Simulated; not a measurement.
Input (PBE0/6-31G*):

Input:
```yaml
crystal:
  periodic: [false, false, false]
  atoms:
    - {symbol: C, position_ang: [1.93247872, -0.08126440, 0.33074858]}
    - {symbol: C, position_ang: [0.69176641, -0.29335810, 0.02596781]}
    - {symbol: C, position_ang: [-0.61454548, -0.46758402, -0.12127848]}
    - {symbol: O, position_ang: [-1.56059938, 0.62372403, -0.10743010]}
    - {symbol: H, position_ang: [2.60144646, 0.10003207, -0.52662456]}
    - {symbol: H, position_ang: [-1.13045468, -1.41076118, -0.23471314]}
    - {symbol: H, position_ang: [-1.04439465, 1.37417593, 0.20815091]}
basis:
  gaussian:
    orbitals: 6-31G*
hamiltonian:
  xc: {name: PBE0}
total_charge: -1
```

Output:

```
Functional definition: PBE0
integrals: 0.02 GiB planned
789 factors; their error is unknown
mean field: 0.17 GiB planned
mean field evaluation 1: about -5193.5859 eV, gradient 3.5e1 eV
mean field evaluation 2: about -5185.2728 eV, gradient 6.3e1 eV
mean field evaluation 4: about -5197.0554 eV, gradient 3.6e0 eV
mean field evaluation 8: about -5197.0886 eV, gradient 2.6e-1 eV
mean field evaluation 16: about -5197.0735 eV, gradient 2.4e-5 eV
mean field -5197.07352127 eV, -190.9889292037 hartree, gradient 2.4e-5 eV, S^2 0.000000; 0 other end points of the search recorded, 0 dependent functions left out
reference -5197.07353732 eV, -190.9889297934 hartree; 15, 15 occupied and 51, 51 virtual orbitals, 789 factors
Total energy: -5197.07353732 eV, -190.9889297934 hartree
```

It need not be the lowest isomer of its formula. Whether it binds its extra electron was not tested at this geometry.
